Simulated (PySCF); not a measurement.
## Substituent effects on chemical shifts

Parent skeleton `[CH2:1]=[CH:2][SiH:3]([C:4]#[N:5])[CH:6]=[O:7]`; one hydrogen on atom 1 is replaced by X. Hydrogens on one atom are averaged.

- shieldings: GIAO PBE0/pcSseg-1
- GFN2-xTB structure
- run in PySCF
- fast rotation and ring inversion assumed for equivalent nuclei, non-relativistic Hamiltonian, one conformer, no solvent

Referencing at the same level of theory: TMS for 13C (σref 186.93) and 29Si (σref 349.16) and 1H (σref 31.72); 15N (σref 267.73) vs NH3; 17O (σref 336.08) vs H2O.

Problem. Give δ (ppm) for X = isopropenyl, CH2NH2, COCH3, C2H5, CH2OCH3, OC2H5, propynyl, allyl.

Solution. 
```tsv
X	SMILES	C1	C2	Si3	C4	N5	C6	O7	H(C1)	H(C2)
isopropenyl	C=C(C)/C=C\[Si@H](C#N)C=O	166.0	120.4	-84.6	124.3	365.0	239.3	925.5	7.54	5.65
CH2NH2	N#C[Si@@H](C=O)/C=C\CN	162.2	126.1	-93.7	129.0	351.6	235.5	822.3	7.23	6.03
COCH3	CC(=O)/C=C/[Si@@H](C#N)C=O	154.2	135.6	-87.7	121.8	370.6	242.9	939.4	7.81	7.25
C2H5	CC/C=C/[Si@@H](C#N)C=O	172.9	115.3	-80.8	123.3	366.7	239.4	944.3	6.84	5.97
CH2OCH3	COC/C=C/[Si@@H](C#N)C=O	171.5	121.8	-68.3	121.9	372.4	237.3	942.5	7.40	5.79
OC2H5	CCO/C=C/[Si@@H](C#N)C=O	171.7	79.0	-83.0	123.7	365.2	243.6	931.7	7.84	3.96
propynyl	CC#C/C=C/[Si@@H](C#N)C=O	145.3	130.8	-68.6	122.3	371.3	238.0	944.5	6.90	6.12
allyl	C=CC/C=C\[Si@@H](C#N)C=O	166.5	117.6	-77.5	123.8	367.8	242.7	916.4	7.19	5.72
```

Problem. Which position responds most, and to which substituents?

Solution. O7: from 822.3 ppm with CH2NH2 to 944.5 ppm with propynyl.

Unscaled 17O shifts of doubly bonded oxygen tend to come out too high, by tens of ppm or more. Experimental scales use liquid or dissolved standards, which lie at an offset from isolated NH3 (liquid NH3: subtract about 20 ppm) and H2O (liquid H2O: subtract about 36 ppm). Unscaled 15N shifts of sp2 nitrogen come out 20 to 40 ppm too high even then.

Run times: 8 timed runs behind this (PBE0/pcSseg-1 NMR shielding; inputs of 17 to 19 atoms) needed 1.7 to 2.6 min of wall time each (median 2.1 min), on one thread of Intel Xeon at 2.5 GHz. The hosts were shared, so the times are rough.
